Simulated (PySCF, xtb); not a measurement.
Acid–base and redox partners of c1cnccn1. Isolated molecules, 0 K electronic values unless said otherwise. One relaxed conformer stands for each flexible species; it need not be the lowest. Strings in code marks are SMILES.

Quantity: proton affinity at 298 K, in kJ/mol. Enthalpy corrections at 298 K come from GFN2-xTB frequencies (xtb).

Level 1: frozen-core MP2/6-31G* // PBE0-D3(BJ)/def2-TZVP (PySCF)
Level 2: HF/3-21G // PBE0-D3(BJ)/def2-TZVP (PySCF)
Level 3: HF/6-31G* // PBE0-D3(BJ)/def2-TZVP (PySCF)
Level 4: HF/STO-3G // PBE0-D3(BJ)/def2-TZVP (PySCF)

| species | level 2 | level 3 | level 4 |
|---|---|---|---|
| proton added at C1: `N1=CC=NC[CH+]1` | 639.0 | 671.4 | 795.8 |

What does level 1 give for each?


- proton added at C1: `N1=CC=NC[CH+]1`: 639.5
